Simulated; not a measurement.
The neptunium ion Np91+, 2 electrons, occupied as [He] (the NIST ground configuration). Calculated with a radial shooting solver on a logarithmic mesh with Libxc functionals: scalar-relativistic Kohn-Sham, exchange-only LDA, spin-polarised, spherical densities, point nucleus.

Normalised radial functions P(r) = r R(r), r in bohr:

| r | 1s |
|---|---|
| 0.0007777 | 2.6728 |
| 0.0008982 | 2.9379 |
| 0.001046 | 3.2402 |
| 0.001208 | 3.5479 |
| 0.001395 | 3.8758 |
| 0.001624 | 4.2425 |
| 0.001875 | 4.6071 |
| 0.002165 | 4.9849 |
| 0.002521 | 5.3930 |
| 0.002911 | 5.7815 |
| 0.003362 | 6.1634 |
| 0.003914 | 6.5478 |
| 0.004521 | 6.8808 |
| 0.005221 | 7.1683 |
| 0.006078 | 7.4037 |
| 0.007019 | 7.5430 |
| 0.008106 | 7.5823 |
| 0.009437 | 7.4960 |
| 0.0109 | 7.2790 |
| 0.01269 | 6.8982 |
| 0.01465 | 6.3944 |
| 0.01692 | 5.7633 |
| 0.0197 | 4.9856 |
| 0.02275 | 4.1809 |
| 0.02628 | 3.3566 |
| 0.03059 | 2.5202 |
| 0.03533 | 1.8090 |
| 0.0408 | 1.2135 |
| 0.0475 | 0.7313 |
| 0.05485 | 0.4123 |

1s: eigenvalue -132907 eV, 0 radial nodes, <r> = 0.0134 bohr, 90 % of the charge inside 0.0248 bohr.

Time and hardware: the run behind this took 0.04 s of wall time on one thread (processor not recorded).
